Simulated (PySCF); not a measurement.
## Inner-shell spinors of the heavy atoms in `[O+]#[C-]->[Ru+]1234([F])(<-[C-]#[O+])<-[cH]5[cH]->1[cH]->2[cH-]->3[cH]->45`, C7H5FO2Ru

Geometry:
```json
{"atom": "Ru1", "x (Å)": "-0.088", "y (Å)": "-0.097", "z (Å)": "-0.758"}
{"atom": "C2", "x (Å)": "-1.221", "y (Å)": "0.108", "z (Å)": "1.182"}
{"atom": "C3", "x (Å)": "-0.158", "y (Å)": "1.076", "z (Å)": "1.107"}
{"atom": "C4", "x (Å)": "1.075", "y (Å)": "0.372", "z (Å)": "1.054"}
{"atom": "C5", "x (Å)": "0.787", "y (Å)": "-1.038", "z (Å)": "1.099"}
{"atom": "C6", "x (Å)": "-0.622", "y (Å)": "-1.178", "z (Å)": "1.176"}
{"atom": "H7", "x (Å)": "-2.287", "y (Å)": "0.321", "z (Å)": "1.246"}
{"atom": "H8", "x (Å)": "-0.275", "y (Å)": "2.158", "z (Å)": "1.125"}
{"atom": "H9", "x (Å)": "2.067", "y (Å)": "0.823", "z (Å)": "1.027"}
{"atom": "H10", "x (Å)": "1.514", "y (Å)": "-1.848", "z (Å)": "1.088"}
{"atom": "H11", "x (Å)": "-1.163", "y (Å)": "-2.122", "z (Å)": "1.137"}
{"atom": "C12", "x (Å)": "1.371", "y (Å)": "-0.142", "z (Å)": "-1.917"}
{"atom": "O13", "x (Å)": "2.306", "y (Å)": "-0.143", "z (Å)": "-2.578"}
{"atom": "C14", "x (Å)": "-0.925", "y (Å)": "1.198", "z (Å)": "-1.802"}
{"atom": "O15", "x (Å)": "-1.433", "y (Å)": "2.044", "z (Å)": "-2.383"}
{"atom": "F16", "x (Å)": "-0.981", "y (Å)": "-1.568", "z (Å)": "-1.737"}
```

Level of theory for the core levels: PBE0/pcSseg-1 (x2c-TZVPall-2c with s functions decontracted on Ru), isolated molecule, Gaussian nuclear model, structure from PBE0-D3(BJ)/def2-SVP (PySCF 2.14 with density-fitted X2C routines).

Spinor energies are not binding energies: they lack relaxation and carry the functional's self-interaction error, while the splittings of deep shells compare well with spectra.

Q: List the spinor energies −ε of Ru1 between 25 eV and 9 keV with their spin–orbit splittings (spin–orbit X2C-1e with SNSO screening).

A: 
```
shell  −ε (eV)  splitting (eV)
   2s   3183.6                
2p1/2   2939.3          130.68
2p3/2   2808.6                
   3s    571.3                
3p1/2    476.2           22.47
3p3/2    453.7                
3d3/2   285.77            4.29
3d5/2   281.47                
   4s    82.94                
4p1/2    54.09            3.50
4p3/2    50.59
```

Time and hardware: the PySCF run behind this (16 atoms in its input) needed 10 min on one thread of Arm Neoverse V1, with a peak memory of 2 GiB. The host was shared with other jobs.
